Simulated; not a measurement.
Reactions of BGeH5O, SMILES `[BH2][GeH2][OH]`.

Isolated molecules relaxed with PBE0-D4/def2-TZVP; ΔE leaves out vibrations. CCSD(T)/CBS is the MP2 limit (def2-TZVPP, def2-QZVPP) plus CCSD(T) − MP2 in def2-TZVPP, frozen cores. This one scheme is used for every species. def2 core potentials past Kr. For Ge, I, Se outer-core shells are correlated without core-valence functions, which leaves a few kJ/mol of doubt a bond. Scalar relativity is left out up to krypton. Each species was taken in one conformer, which may not be the lowest.

Order these by ΔE at CCSD(T)/CBS, lowest first. (Estimate.)
A. `[BH2][GeH2][OH]` + PH₃ → `[BH2][GeH2][PH2]` + H₂O
B. `[BH2][GeH2][OH]` + `O[SiH2]F` → `[BH2][GeH2][O][SiH2]F` + H₂O
C. `[BH2][GeH2][OH]` → BH₃ + `[OH][GeH]`
D. `[BH2][GeH2][OH]` + `N[SiH3]` → `[OH][GeH2][NH][SiH3]` + BH₃
E. `[BH2][GeH2][OH]` + HI → `[OH][GeH2][I]` + BH₃
F. `[BH2][GeH2][OH]` + `NBCN` → `BBN` + `N[CH2][GeH2][OH]`
G. `[BH2][GeH2][OH]` + `CC[SeH]` → `B[Se]CC` + `[OH][GeH3]`

G (-26.8 kcal/mol), E (-23.4 kcal/mol), D (-9.3 kcal/mol), B (-4.5 kcal/mol), A (-2.5 kcal/mol), F (+4.2 kcal/mol), C (+22.3 kcal/mol).

Largest T1 diagnostic: 0.016, for `[OH][GeH]`.

Wall-clock times of runs on species here (2 to 11 atoms): PBE0-D4/def2-TZVPP single point (18 runs), 0.2 to 6.5 s each; PBE0-D4/def2-TZVP vibrational analysis (15 runs), 0.8 s to 2.8 min each. They ran on 2 to 4 threads of various AMD EPYC, Arm Neoverse and Intel Xeon processors (where recorded). Some hosts were shared with other jobs. The program was a development build.
